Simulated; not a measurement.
All-electron atom: the scandium ion Sc+ in [Ar] 4s1 4f1 (not the ground configuration). Method: Dirac Kohn-Sham, PBEsol, spin-unpolarised, spherical densities, finite nucleus; open shells fill j = l - 1/2 first; Fermi nuclear charge, rms radius 3.5459 fm; computed with a radial shooting solver on a logarithmic mesh with Libxc functionals.

Normalised radial functions P(r) = r R(r) (large component), r in bohr:

r           3s1/2    3p3/2
0.0037     0.0722   0.0014
0.004974   0.0941   0.0025
0.006688   0.1215   0.0044
0.008991   0.1547   0.0077
0.01209    0.1934   0.0134
0.01625    0.2356   0.0232
0.02185    0.2765   0.0395
0.02938    0.3075   0.0659
0.0395     0.3141   0.1071
0.0531     0.2773   0.1682
0.0714     0.1765   0.2519
0.09599    0.0008   0.3539
0.1291    -0.2332   0.4553
0.1735    -0.4610   0.5156
0.2333    -0.5678   0.4738
0.3136    -0.4305   0.2716
0.4217    -0.0099  -0.1000
0.5669     0.5594  -0.5536
0.7622     0.9965  -0.9130
1.025      1.0584  -1.0034
1.378      0.7647  -0.7999
1.852      0.3745  -0.4604
2.491      0.1178  -0.1834
3.348      0.0216  -0.0467
4.502      0.0019  -0.0065
6.053      0.0001  -0.0004
8.138      0.0000  0.0000
10.94      0.0000  0.0000
14.71      0.0000  0.0000
19.78      0.0000  0.0000
26.59      0.0000  0.0000

3s1/2: eigenvalue -72.650 eV, 2 radial nodes at r = 0.0961, 0.424 bohr, <r> = 1.06 bohr, 90 % of the charge inside 1.58 bohr. 3p3/2: eigenvalue -50.808 eV, 1 radial node at r = 0.393 bohr, <r> = 1.14 bohr, 90 % of the charge inside 1.75 bohr.

Run time: the calculation behind this took 0.11 s on one thread (processor not recorded).
